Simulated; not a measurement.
The same molecule with X = Ti, Zr, Hf. PBE0-D4/def2-TZVP geometries, multiplicity 1.

Elements past krypton have def2 core potentials. Scalar relativity is left out up to krypton.

```tsv
X	molecule	mean X–C bond length / Å	mean X–F bond length / Å	HOMO–LUMO gap (B3LYP/def2-TZVPP) / eV	HOMO energy (PBE0/def2-TZVPP) / eV	HOMO energy (PBE/def2-TZVPP) / eV
Ti	`[CH3][Ti]12345678([F])([C@H]9[C@@H]1[C@@H]2[C@@H]3[C@H]94)[C@H]1[C@@H]5[C@@H]6[C@@H]7[C@H]18`	2.372	1.815	4.73	-6.61	-5.63
Hf	`[CH3][Hf]12345678([F])([C@H]9[C@@H]1[C@@H]2[C@@H]3[C@H]94)[C@H]1[C@@H]5[C@@H]6[C@@H]7[C@H]18`	2.508	1.937	5.78	-6.88	-5.87
```

Q: Give the row for X = Zr, `[CH3][Zr]12345678([F])([C@H]9[C@@H]1[C@@H]2[C@@H]3[C@H]94)[C@H]1[C@@H]5[C@@H]6[C@@H]7[C@H]18`. (An estimate is asked.)

A: Computed: 
```tsv
X	molecule	mean X–C bond length / Å	mean X–F bond length / Å	HOMO–LUMO gap (B3LYP/def2-TZVPP) / eV	HOMO energy (PBE0/def2-TZVPP) / eV	HOMO energy (PBE/def2-TZVPP) / eV
Zr	`[CH3][Zr]12345678([F])([C@H]9[C@@H]1[C@@H]2[C@@H]3[C@H]94)[C@H]1[C@@H]5[C@@H]6[C@@H]7[C@H]18`	2.508	1.941	5.55	-6.90	-5.82
```

From Ti to Hf the mean X–C bond length isn't monotonic: highest at Zr, lowest at Ti; the mean X–F bond length isn't monotonic: highest at Zr, lowest at Ti; the HOMO–LUMO gap (B3LYP/def2-TZVPP) rises at each step, by 1.05 eV in all; the HOMO energy (PBE0/def2-TZVPP) isn't monotonic: highest at Ti, lowest at Zr; the HOMO energy (PBE/def2-TZVPP) falls at each step, by 0.24 eV in all.

B3LYP here is the variant with VWN-RPA as its local correlation; programs differ in this.

Positive LUMOs are unbound, so they and the gaps depend on the basis.

Wall times of runs on species here (26 atoms): PBE0-D4/def2-TZVPP single point (3 runs), 2.4 to 12 s each; PBE0-D4/def2-TZVP relaxation (3 runs), 30 to 70 s each. They ran on one NVIDIA H100 GPU, with 11 threads of AMD EPYC 7R13. The hosts were shared, so the times are rough. The program was a development build.
